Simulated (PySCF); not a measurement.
H4BeSeSi, singlet, geometry from GFN2-xTB (such geometries of metal compounds can be far from the true shape).

PySCF was given this input:
```python
from pyscf import gto, scf, dft, tdscf

mol = gto.Mole()
mol.atom = '''
    Be   -0.027159   -0.341809    0.472190
    Se    0.332813    0.889806   -1.079655
    H     1.647515    1.425212   -1.080982
    Si   -0.722627   -1.711427    2.028974
    H    -1.626870   -2.792777    1.619035
    H    -1.452589   -1.112207    3.152609
    H     0.341722   -2.446407    2.723205
'''
mol.basis = '6-31g'
mol.charge = 0
mol.spin = 0
mol.verbose = 3
mol.build()

mf = dft.RKS(mol)
mf.xc = 'pbe0'
mf.kernel()
td = mf.TDA()
td.nstates = 5
td.kernel()
td.analyze()
```

Problem. What HOMO-LUMO gap does PBE0/6-31G, TDA (PySCF) give?

Solution. 5.80 eV

Problem. Predict the HOMO energy from PBE0/6-31G, TDA.

Solution. -7.53 eV

Problem. Give the number of basis functions at the level PBE0/6-31G, TDA.

Solution. 57

Problem. What excitation energies found does PBE0/6-31G, TDA give?

Solution. 4.37, 5.09, 5.75, 5.82, 6.43 eV
